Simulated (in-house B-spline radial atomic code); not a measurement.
Radial electron density of Cf8+, [Rn] 5f4. Method: scalar-relativistic (X2C) LDA VWN5, spin-polarised, spherical fractional occupations, Fermi nucleus of rms radius 5.84348 fm. Calculated with an all-electron radial atomic-structure program (B-spline basis).

One-electron X2C: radii and densities carry no picture-change correction, so inner-shell <1/r> comes out high (for 1s by about 2 % at Z = 33, 5 % at 54, 10 % at 75, 30 % at 118) and <r> low.

Columns: r (bohr), 4πr²n(r) (electrons per bohr), bar.

```
0.000204    9.447 ##
0.000253    12.23 ###
0.000313    15.64 ####
0.000389    19.96 ####
0.000482    25.21 ######
0.000597    31.63 #######
 0.00074    39.44 #########
0.000917    48.78 ###########
 0.00114    59.98 ##############
 0.00141    72.62 ################
 0.00175    87.06 ####################
 0.00216    102.3 #######################
 0.00268    118.3 ###########################
 0.00332    133.5 ##############################
 0.00412    146.5 #################################
  0.0051      155 ###################################
 0.00633    157.7 ###################################
 0.00784    153.5 ###################################
 0.00972    143.6 ################################
   0.012    132.3 ##############################
  0.0149    125.5 ############################
  0.0185    130.8 #############################
  0.0229    150.1 ##################################
  0.0284    177.1 ########################################
  0.0352    195.5 ############################################
  0.0436    191.2 ###########################################
  0.0541    168.5 ######################################
   0.067      154 ###################################
  0.0831    167.8 ######################################
   0.103    189.8 ###########################################
   0.128    177.3 ########################################
   0.158    136.8 ###############################
   0.196    120.7 ###########################
   0.243    138.2 ###############################
   0.301    131.9 ##############################
   0.373    88.18 ####################
   0.463    55.26 ############
   0.573    48.28 ###########
   0.711    40.66 #########
   0.881    27.32 ######
    1.09    18.12 ####
    1.35    11.96 ###
    1.68    5.801 #
    2.08    1.724 
    2.58    0.266 
    3.19  0.01963 
    3.96 0.0005373 
     4.9 4.944e-06
```

On this grid the curve has 4 maxima, near 0.00633, 0.0352, 0.103, 0.243 bohr.

The 6p down radial function P(r) = rR(r), positive near the nucleus:

```json
{"r (bohr)": "0.000313", "P": "0.001207"}
{"r (bohr)": "0.000482", "P": "0.002101"}
{"r (bohr)": "0.00074", "P": "0.003668"}
{"r (bohr)": "0.00114", "P": "0.006517"}
{"r (bohr)": "0.00175", "P": "0.01167"}
{"r (bohr)": "0.00268", "P": "0.02096"}
{"r (bohr)": "0.00412", "P": "0.03771"}
{"r (bohr)": "0.00633", "P": "0.0664"}
{"r (bohr)": "0.00972", "P": "0.1114"}
{"r (bohr)": "0.0149", "P": "0.1702"}
{"r (bohr)": "0.0229", "P": "0.2181"}
{"r (bohr)": "0.0352", "P": "0.1878"}
{"r (bohr)": "0.0541", "P": "0.002101"}
{"r (bohr)": "0.0831", "P": "-0.2542"}
{"r (bohr)": "0.128", "P": "-0.1921"}
{"r (bohr)": "0.196", "P": "0.287"}
{"r (bohr)": "0.301", "P": "0.2564"}
{"r (bohr)": "0.463", "P": "-0.4953"}
{"r (bohr)": "0.711", "P": "-0.2092"}
{"r (bohr)": "1.09", "P": "0.8805"}
{"r (bohr)": "1.68", "P": "0.836"}
{"r (bohr)": "2.58", "P": "0.2007"}
{"r (bohr)": "3.96", "P": "0.009489"}
```

Cost: a run of the calculation behind this took 0.33 s on one thread (processor not recorded).
